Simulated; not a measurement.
The numbers below are computed, except where a source is named.
Re4+, configuration [Kr] 4d10 4f14 5p6 5d3 5f2 (not the ground configuration). Level of theory: scalar-relativistic Kohn-Sham, RPBE, spin-unpolarised, spherical densities, finite nucleus; Fermi nuclear charge, rms radius 5.3698 fm (a radial shooting solver on a logarithmic mesh with Libxc functionals).

Unscreened Slater integrals over Kohn-Sham orbitals (eV). Empty in this configuration: 5s.

integral     value
F0(5f,5f)   8.8174
F2(5f,5f)   4.5909
F4(5f,5f)   3.0109
F6(5f,5f)   2.2089
F0(5f,5d)   10.827
F2(5f,5d)   4.2219
F4(5f,5d)   2.4382
G1(5f,5d)   4.0453
G3(5f,5d)   2.4727
G5(5f,5d)   1.7501
F0(5f,5p)   11.179
F2(5f,5p)   3.3314
G2(5f,5p)   1.6433
G4(5f,5p)   1.1199
F0(5f,4f)   11.738
F2(5f,4f)   1.4904
F4(5f,4f)  0.57456
F6(5f,4f)  0.34989
G0(5f,4f)  0.47537
G2(5f,4f)  0.50154
G4(5f,4f)  0.36787
G6(5f,4f)  0.27947
F0(5f,5s)   11.299
G3(5f,5s)  0.83829
F0(5d,5d)   16.718
F2(5d,5d)   8.9200
F4(5d,5d)   6.0067
F0(5d,5p)   18.546
F2(5d,5p)   9.4908
G1(5d,5p)   11.504
G3(5d,5p)   7.2024
F0(5d,4f)   21.163
F2(5d,4f)   5.4794
F4(5d,4f)   2.6632
G1(5d,4f)   2.0031
G3(5d,4f)   1.8496
G5(5d,4f)   1.4706
F0(5d,5s)   19.278
G2(5d,5s)   7.7293
F0(5p,5p)   21.357
F2(5p,5p)   11.603
F0(5p,4f)   26.013
F2(5p,4f)   8.4495
G2(5p,4f)   3.5298
G4(5p,4f)   2.9215
F0(5p,5s)   22.622
G1(5p,5s)   15.220
F0(4f,4f)   43.827
F2(4f,4f)   21.438
F4(4f,4f)   13.577
F6(4f,4f)   9.8048
F0(4f,5s)   28.822
G3(4f,5s)   4.3752
F0(5s,5s)   24.232

Derived for the open shells (J is the average intra-shell exchange parameter used in DFT+U). 5d: Racah B = F2/49 - 5 F4/441 = 0.1139 eV, C = 35 F4/441 = 0.4767 eV, C/B = 4.18, F4/F2 = 0.673, J = (F2 + F4)/14 = 1.066 eV. 5f: F4/F2 = 0.656, F6/F2 = 0.481, J = (286 F2 + 195 F4 + 250 F6)/6435 = 0.3811 eV.

The calculation behind this took 0.17 s (wall time) on one thread (processor not recorded).
